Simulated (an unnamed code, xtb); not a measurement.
One start relaxed at several levels (xtb for GFN2-xTB, else the unnamed code in def2-TZVP; the unnamed code runs restricted): [B7]+, start arrangement: linear chain.

```xyz
7

B     -1.5867    -3.3635    -3.5404
B     -1.0578    -2.2423    -2.3602
B     -0.5289    -1.1212    -1.1801
B      0.0000     0.0000     0.0000
B      0.5289     1.1212     1.1801
B      1.0578     2.2423     2.3602
B      1.5867     3.3635     3.5404
```
Charge +1, spin multiplicity 1.

Bonds are judged by distance (1.2 times the sum of covalent radii, 1.32 for bridging hydrogen, 1.5 where pieces are held stiffly; atoms across a flat four-ring of two O, N, S or halogen bridges, and doubly bridged s-block atoms, are not joined).

```tsv
level	first stationary point	lowering from it (kcal/mol)	final structure	point group	B–B bonds (Å)	lowest mode (cm⁻¹)	rough cost (core-s, shared machine)
GFN2-xTB	minimum	0.0	network as at the start; a linear chain B–B–B–B–B–B–B	D∞h	1.443 to 1.536	46	-
PBE0-D3(BJ)	minimum	0.0	network as at the start; a bent chain B–B–B–B–B–B–B	C1	1.548 to 1.644	29	400
```

The multiplicity was held at 1; other spin states were not compared, and one may lie lower.
GFN2-xTB: Another start of this set ends 74.2 kcal/mol lower at this level (planar, 11 bonds (2 B with 2 neighbours, 2 B with 3 neighbours, 3 B with 4 neighbours); C2v).
PBE0-D3(BJ): Another start of this set ends 206.1 kcal/mol lower at this level (three-dimensional, 12 bonds (6 B with 3 neighbours, 1 B with 6 neighbours); C6v).
PBE0-D3(BJ): The run left the line of its start without a push: numerical noise or an electronic solution of lower symmetry bent it.
